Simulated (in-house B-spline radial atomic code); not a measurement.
Ionising Bh⁶⁺ with different functionals

Computed with a B-spline radial code for spherical atoms: four-component Dirac-Coulomb Hamiltonian, Fermi nucleus of rms radius 5.97332 fm, spin-restricted, spherical fractional occupations for the functionals, and exact exchange of hybrids averaged over the configuration. The ionisation energy is the difference of two self-consistent energies, [Rn] 5f14 6d1 → [Rn] 5f14, without Breit or QED terms; ε is the level of the shell that loses the electron (mean over j). The electron is taken from both j subshells in proportion to 2j + 1, so the result is a j average, not the step between ground levels.

```csv
method,rung,ΔSCF (eV),-ε(6d) (eV)
PBE0,global hybrid,73.54,68.68
BHandHLYP,global hybrid,?,?
LC-wPBE,range-separated hybrid,?,?
HSE06,range-separated hybrid,73.52,68.24
```

Question: What does LC-wPBE give?

Answer: ΔSCF 73.49 eV, and -ε(6d) = 71.58 eV.

Question: What does BHandHLYP give?

Answer: ΔSCF 73.66 eV, and -ε(6d) = 70.47 eV.

Question: Among the functionals, which spreads more, the ΔSCF values or the orbital energies?

Answer: The orbital energies: ΔSCF values span about 0.17 eV and the orbital energies 3.33 eV; here energy differences depend much less on the functional than eigenvalues do.

Question: How do they compare with the NIST value?

Answer: NIST lists 74.9 eV ± 0.5 (semi-empirical, ground level to ground level). Errors run from -1.41 to -1.24 eV. The correlated functionals all miss on the same side by more than they spread, so the cause is common to them (Breit-QED terms, spin polarisation, the choice among j levels, multiplet and fine-structure energies, or a listed next ion that isn't the cheapest removal here) and closeness doesn't rank the functionals.

Time and hardware: 4 timed runs behind this took 4.3 to 14 s of wall time each, on one thread (processor not recorded).
